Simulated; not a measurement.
Task: Coherent X-ray form factor from a spherical all-electron density. Method: non-relativistic Kohn-Sham, PBE, spin-polarised, spherical densities, point nucleus; computed with a radial shooting solver on a logarithmic mesh with Libxc functionals.

| sin(theta)/lambda (1/angstrom) | f0 (electrons) |
|---|---|
| 0.05 | 92.244 |
| 0.1 | 90.079 |
| 0.15 | 86.791 |
| 0.2 | 82.764 |
| 0.25 | 78.389 |
| 0.3 | 73.990 |
| 0.4 | 65.888 |
| 0.5 | 59.092 |
| 0.6 | 53.421 |
| 0.8 | 44.406 |
| 1 | 37.704 |
| 1.25 | 31.481 |
| 1.5 | 26.458 |
| 2 | 18.747 |

The species is in the configuration that NIST lists as its ground one. Which atom or ion scatters so?

Result: The einsteinium ion Es6+, [Rn] 5f7. Extrapolating in s^2 from the first two rows gives f0(0) = 93.0, near the electron count 93; among species with that count, the fall with angle is slower the higher Z, and the table is that of Z = 99; from so few rows the species is fixed only to a neighbour or two.

Timing: the run behind this took 0.36 s of wall time on one thread (processor not recorded).
